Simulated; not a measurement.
Species: Cm63+. Configuration: [Ar] 3d10 4s2 4p3 (the NIST ground configuration). Method: Dirac Kohn-Sham, exchange-only PBE, spin-unpolarised, spherical densities, finite nucleus; open shells fill j = l - 1/2 first; Fermi nuclear charge, rms radius 5.8153 fm; computed with a radial shooting solver on a logarithmic mesh with Libxc functionals.

Normalised radial functions P(r) = r R(r) (large component), r in bohr:

| r | 4p1/2 | 4p3/2 |
|---|---|---|
| 0.001351 | 0.1008 | 0.0149 |
| 0.001511 | 0.1117 | 0.0182 |
| 0.001703 | 0.1248 | 0.0226 |
| 0.001921 | 0.1396 | 0.0280 |
| 0.002165 | 0.1564 | 0.0347 |
| 0.002442 | 0.1755 | 0.0428 |
| 0.002753 | 0.1971 | 0.0528 |
| 0.003079 | 0.2199 | 0.0641 |
| 0.003472 | 0.2475 | 0.0786 |
| 0.003914 | 0.2787 | 0.0963 |
| 0.004413 | 0.3140 | 0.1176 |
| 0.004976 | 0.3537 | 0.1432 |
| 0.00561 | 0.3982 | 0.1736 |
| 0.006275 | 0.4441 | 0.2071 |
| 0.007075 | 0.4983 | 0.2489 |
| 0.007978 | 0.5575 | 0.2976 |
| 0.008995 | 0.6212 | 0.3537 |
| 0.01014 | 0.6887 | 0.4174 |
| 0.01134 | 0.7538 | 0.4835 |
| 0.01279 | 0.8237 | 0.5610 |
| 0.01442 | 0.8908 | 0.6438 |
| 0.01626 | 0.9511 | 0.7297 |
| 0.01833 | 0.9991 | 0.8150 |
| 0.02067 | 1.0285 | 0.8944 |
| 0.02312 | 1.0321 | 0.9571 |
| 0.02607 | 1.0027 | 1.0041 |
| 0.02939 | 0.9300 | 1.0203 |
| 0.03314 | 0.8061 | 0.9945 |
| 0.03736 | 0.6251 | 0.9158 |
| 0.04212 | 0.3850 | 0.7744 |
| 0.04712 | 0.1114 | 0.5808 |
| 0.05312 | -0.2234 | 0.3077 |
| 0.0599 | -0.5793 | -0.0241 |
| 0.06753 | -0.9236 | -0.3937 |
| 0.07614 | -1.2140 | -0.7669 |
| 0.08517 | -1.3937 | -1.0780 |
| 0.09603 | -1.4436 | -1.3198 |
| 0.1083 | -1.3090 | -1.4129 |
| 0.1221 | -0.9733 | -1.3120 |
| 0.1376 | -0.4510 | -0.9954 |
| 0.1552 | 0.2066 | -0.4768 |
| 0.1736 | 0.8668 | 0.1406 |
| 0.1957 | 1.5224 | 0.8559 |
| 0.2207 | 2.0191 | 1.5113 |
| 0.2488 | 2.2752 | 1.9905 |
| 0.2805 | 2.2593 | 2.2107 |
| 0.3163 | 2.0017 | 2.1488 |
| 0.3538 | 1.6162 | 1.8762 |
| 0.3989 | 1.1502 | 1.4465 |
| 0.4497 | 0.7250 | 0.9868 |
| 0.5071 | 0.4004 | 0.5907 |
| 0.5717 | 0.1912 | 0.3066 |
| 0.6446 | 0.0777 | 0.1361 |
| 0.721 | 0.0286 | 0.0546 |
| 0.8129 | 0.0081 | 0.0170 |
| 0.9166 | 0.0018 | 0.0043 |

4p1/2: eigenvalue -4682.0 eV, 2 radial nodes at r = 0.0491, 0.150 bohr, <r> = 0.264 bohr, 90 % of the charge inside 0.379 bohr. 4p3/2: eigenvalue -4281.6 eV, 2 radial nodes at r = 0.0594, 0.169 bohr, <r> = 0.290 bohr, 90 % of the charge inside 0.414 bohr.

Timing: the run behind this took 0.08 s (wall time) on one thread (processor not recorded).
